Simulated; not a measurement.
The thorium ion Th28+, 62 electrons, occupied as [Kr] 4d10 4f14 5s2. Calculated with a radial shooting solver on a logarithmic mesh with Libxc functionals: scalar-relativistic Kohn-Sham, PBE, spin-polarised, spherical densities, finite nucleus; Fermi nuclear charge, rms radius 5.7848 fm.

Radial electron density D(r) = 4 pi r^2 rho(r):

r (bohr)  D(r) (e/bohr)
0.001787          40.98
0.002031          47.54
0.002309          54.81
0.002645          63.27
0.003006          71.83
0.003417          80.82
0.003883          90.01
0.004449          99.67
0.005056          108.3
0.005747          115.9
0.006531          122.2
0.007423          126.6
0.008505          128.9
0.009666          128.6
0.01099           126.2
0.01249           122.3
0.01431           117.6
0.01626           114.1
0.01848           113.2
0.021             116.2
0.02387           123.9
0.02735           136.6
0.03108           150.9
0.03533           164.3
0.04015           173.1
0.046             174.3
0.05228           167.1
0.05942           154.8
0.06753           142.7
0.07676           137.0
0.08794           141.5
0.09995           153.2
0.1136            164.2
0.1291            165.5
0.1479            151.9
0.1681            129.5
0.1911            109.0
0.2172            100.1
0.2468            104.0
0.2828            112.9
0.3214            114.0
0.3653            102.3
0.4151            80.32
0.4756            54.20
0.5406            33.63
0.6144            19.26
0.6983            10.27
0.7936            4.968
0.9093            1.951
1.033            0.6503
1.175            0.1652
1.335           0.03034
1.529          0.003328
1.738         0.0002680

D(r) has 4 maxima, at r = 0.00892, 0.0438, 0.123, 0.306 bohr, and minima at 0.0179, 0.0780, 0.221 bohr, inside which lie 1.84, 10.92, 30.43 electrons.

The run behind this took 0.23 s of wall time on one thread (processor not recorded).
